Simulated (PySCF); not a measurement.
Identify the compound

Molecular formula: C5H6N2. Simulated spectra:

$^{1}$H NMR (400 MHz, computed): δ 8.11 (d, J = 3.0 Hz, 1H), 8.09 (dd, J = 5.2, 1.2 Hz, 1H), 6.96 (dd, J = 8.9, 5.2 Hz, 1H), 6.73 (ddd, J = 8.9, 3.0, 1.2 Hz, 1H), 3.00 (br s, 2H).

$^{13}$C{$^{1}$H} NMR (computed): δ 146.2, 143.8, 139.6, 128.6, 122.0.

PySCF calculation with shielding tensors at PBE0/pcSseg-1 (GIAO), geometry from PBE0-D3(BJ)/def2-SVP and couplings computed with B3LYP/pcJ-1 (spin–dipole term only in couplings to heteroatoms); one conformer, non-relativistic, one averaged value for each set of equivalent atoms, in vacuum.

Scale: $^{1}$H and $^{13}$C vs TMS (reference shieldings calculated alike).

Q: Propose a structure and justify it.

A: 
- Rings plus π bonds: 4 (1 ring in the answer).
- 5 carbon signals for 5 carbons: no two carbons are equivalent.
- Carbon types of the structure: 1 × C, 4 × CH, leaving 2 H on heteroatoms.
- δC 146.2: aromatic carbon bearing nitrogen; an ipso carbon deshielded by its heteroatom.
- δC 143.8, 139.6: aromatic CH next to a ring nitrogen.
- δC 128.6, 122.0: aromatic CH.
- δH 8.11, 8.09: hydrogen on an aromatic CH next to a ring nitrogen; ring current plus the neighbouring ring nitrogen.
- δH 6.96, 6.73: hydrogen on an aromatic CH.
- δH 3.00: hydrogen on an aniline-type nitrogen; exchangeable; this is the value without hydrogen bonding to other molecules.
- The protons at 6.73 and 6.96 share a coupling of 8.9 Hz (vicinal, an ortho-type coupling).
- The protons at 6.96 and 8.09 share a coupling of 5.2 Hz (vicinal, an ortho-type coupling).

The compound is `Nc1cccnc1`.

The data come from this structure; uniqueness wasn't tested.

OH and NH positions are those of a molecule without intermolecular hydrogen bonds; in solution they move with solvent, concentration and temperature, and exchange usually removes their couplings. Splittings below 1 Hz are ignored in the labels, and close J values are merged. Unscaled 3J(H,H) at this level run about 9 % above measured values. Shifts are as computed. Against solution values, carbons near 30 ppm lie about +2 ppm off and those near 130 ppm about +4 ppm. Of 246 compounds with measured shifts, 49 miss one by over three times the rms of a fit or turn the order of signals round; such compounds aren't used in these exercises.

Wall times with 13 atoms in the input: PBE0/pcSseg-1 NMR shielding, 16 s; B3LYP/pcJ-1 indirect spin-spin coupling, 29 s. They ran on one thread (processor not recorded). The times give a sense of scale, and aren't a controlled comparison.
